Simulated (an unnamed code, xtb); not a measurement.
One start relaxed at several levels (xtb for GFN2-xTB, else the unnamed code in def2-TZVP; correlated levels with the program's default frozen cores; the unnamed code runs restricted): SiO(OH)2, start shape: T-shaped.

```xyz
6

Si     0.1185    -0.4307     0.7130
O      0.6106     0.6123     1.8109
O     -0.4282    -1.5896    -0.5068
H     -0.6012    -1.2113    -1.3831
O      0.0251     0.8708    -0.4817
H      0.2752     1.7483    -0.1523
```
Charge 0, spin multiplicity 1.

MP2 started from a stationary point reached with PBE/def2-TZVP. Bonds are judged by distance (1.2 times the sum of covalent radii, 1.32 for bridging hydrogen, 1.5 where pieces are held stiffly; atoms across a flat four-ring of two O, N, S or halogen bridges, and doubly bridged s-block atoms, are not joined).

| level | first stationary point | lowering from it (kcal/mol) | final structure | point group | O–Si bonds (Å) | O–H bonds (Å) | lowest mode (cm⁻¹) | rough cost (core-s, shared machine) |
|---|---|---|---|---|---|---|---|---|
| GFN2-xTB | minimum | 0.0 | same bonds, trigonal planar | Cs | 1.502 to 1.620 | 0.953 to 0.957 | 279 | - |
| PBE | minimum | 0.0 | same bonds, trigonal planar | Cs | 1.528 to 1.643 | 0.973 | 302 | 60 |
| PBE0 | minimum | 0.0 | same bonds, trigonal planar | Cs | 1.509 to 1.621 | 0.961 | 316 | 70 |
| MP2 | minimum | 0.0 | same bonds, trigonal planar | Cs | (withheld) | (withheld) | (withheld) | 200 (from a pre-relaxed start) |

**Question.** Estimate the withheld MP2 entries.

**Answer.** 
- MP2, O–Si bonds (Å): 1.522 to 1.629
- MP2, O–H bonds (Å): 0.965 to 0.966
- MP2, lowest mode (cm⁻¹): 319

PBE: Another start of this set ends 1.40 kcal/mol lower at this level (planar with angles of 103°, 128° and 128°; that end against this one: another conformation or arrangement; C2v).
PBE0: Another start of this set ends 1.37 kcal/mol lower at this level (trigonal planar; that end against this one: another conformation or arrangement; C2v).
MP2: Another start of this set ends 1.37 kcal/mol lower at this level (planar with angles of 103°, 128° and 128°; that end against this one: another conformation or arrangement; C2v).
